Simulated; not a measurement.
`F[C@@H]1CO[C@@H](F)C1`, relaxed with RKS PBE-D4/def2-SVP from a rough embedded geometry. The force threshold is 0.03 eV/Å; the program also tests the step.

The species carries charge 0 and has multiplicity 1.

Start:

```xyz
13

F    -0.390    0.911    1.696
C     0.125    0.948    0.472
C    -1.000    0.733   -0.502
O    -1.054   -0.631   -0.811
C    -0.018   -1.288   -0.058
F     0.513   -2.250   -0.893
C     1.022   -0.228    0.203
H     0.665    1.925    0.358
H    -1.961    1.101   -0.208
H    -0.765    1.209   -1.513
H    -0.428   -1.798    0.821
H     1.654   -0.081   -0.678
H     1.639   -0.552    1.114
```

(1) By how much does the energy fall, and how many steps does the optimiser take? (Estimate.)

(2) Which bonds change most? (Estimate.)

(3) Give the relaxed structure. (Best estimate.)

Answers

(1) Computed: 0.50 eV, in 11 steps, 1 of them rejected.

(2) Computed: F1–C2 from 1.328 to 1.394 Å; O4–C5 from 1.439 to 1.389 Å; C7–H13 from 1.147 to 1.107 Å; C3–H9 from 1.070 to 1.106 Å.

(3) The calculation gave: 
```xyz
13

F    -0.280    1.295    1.693
C     0.161    1.029    0.397
C    -1.031    0.682   -0.492
O    -1.257   -0.712   -0.262
C    -0.019   -1.332   -0.147
F     0.421   -1.772   -1.402
C     0.973   -0.273    0.377
H     0.729    1.915    0.040
H    -1.945    1.239   -0.211
H    -0.791    0.879   -1.563
H    -0.142   -2.238    0.484
H     1.839   -0.215   -0.311
H     1.343   -0.497    1.396
```
